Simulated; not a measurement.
Computed with an electronic-structure code on PBE0-D4/def2-TZVP structures; ΔE is electronic, products minus reactants. CCSD(T)/CBS adds triple-zeta CCSD(T) − MP2 to the extrapolated MP2 energy (def2 sets, frozen cores). Functionals use def2-TZVPP. B3LYP here is the variant with VWN-RPA as its local correlation; programs differ in this. One conformer a species, not always the lowest.

Consider the ligand exchange at the Si–C bond: `C=C(F)[SiH3]` + `O[Si]1(O)CO1` → `O[Si]1(O[SiH3])CO1` + `C=CF`.

Question: Is it downhill or uphill in electronic energy at CCSD(T)/CBS, and by how much? (Best estimate.)

Answer: the program gave: Downhill: ΔE = -26.0 kcal/mol.

Question: What do these levels give: r2SCAN-D4, B3LYP-D4, ωB97M-V, B2PLYP, B3LYP, CCSD/def2-TZVPP, CCSD(T)/def2-TZVPP, HF/def2-QZVPP, MP2/def2-QZVPP, HF/CBS(def2), MP2/CBS(def2), CCSD/CBS(def2)? (Best estimate.)

Answer: the program gave: r2SCAN-D4 -25.0, B3LYP-D4 -26.3, ωB97M-V -25.5, B2PLYP -26.5, B3LYP -26.0, CCSD/def2-TZVPP -27.0, CCSD(T)/def2-TZVPP -26.1, HF/def2-QZVPP -31.6, MP2/def2-QZVPP -26.6, HF/CBS(def2) -31.7, MP2/CBS(def2) -26.4, CCSD/CBS(def2) -26.8 kcal/mol.

Largest T1 diagnostic among the species: 0.013.

In def2-TZVPP, CCSD(T) changes the Hartree–Fock value by +5.0 kcal/mol (the triples alone add +0.8 kcal/mol) and MP2 changes it by +4.6 kcal/mol. From PBE to PBE0 (25 % exact exchange), in def2-TZVPP and without D4, ΔE moves by −1.9 kcal/mol.

Wall times of runs on species here (6 to 12 atoms): PBE0-D4/def2-TZVPP single point (4 runs), 1.1 to 4 s each on 2 threads, plus one NVIDIA H100 GPU for one of the runs; PBE0-D4/def2-TZVP vibrational analysis (3 runs), 30 s to 3 min each on 2 threads. They ran on various AMD EPYC and Arm Neoverse processors (where recorded). Some hosts and some GPUs were shared with other jobs. The program was a development build.
